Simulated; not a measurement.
The numbers below are computed, except where a source is named.
F V, configuration [He] 2s2 2p1 (the NIST ground configuration). Code: a radial shooting solver on a logarithmic mesh with Libxc functionals. Model: Dirac Kohn-Sham, BP86, spin-unpolarised, spherical densities, point nucleus; open shells fill j = l - 1/2 first.

Normalised radial functions P(r) = r R(r) (large component), r in bohr:

```
   r/bohr * 2s1/2 (the largest magnitude, 1.14, reaches the edge; | marks zero)
  0.01006                             |  *
  0.01229                             |   *
  0.01501                             |    *
  0.01833                             |    *
  0.02221                             |     *
  0.02713                             |      *
  0.03314                             |       *
  0.04047                             |         *
  0.04904                             |          *
   0.0599                             |           *
  0.07316                             |           *
  0.08936                             |            *
   0.1083                             |           *
   0.1322                             |          *
   0.1615                             |        *
   0.1973                             |    *
    0.239                             *
    0.292                       *     |
   0.3566                *            |
   0.4356          *                  |
    0.532     *                       |
   0.6446  *                          |
   0.7873  *                          |
   0.9616      *                      |
    1.175           *                 |
    1.423                 *           |
    1.738                       *     |
    2.123                          *  |
    2.593                            *|
```

2s1/2: eigenvalue -116.83 eV, 1 radial node at r = 0.240 bohr, <r> = 0.838 bohr, 90 % of the charge inside 1.29 bohr.

Run time: the calculation behind this needed 0.06 s (wall time) on one thread (processor not recorded).
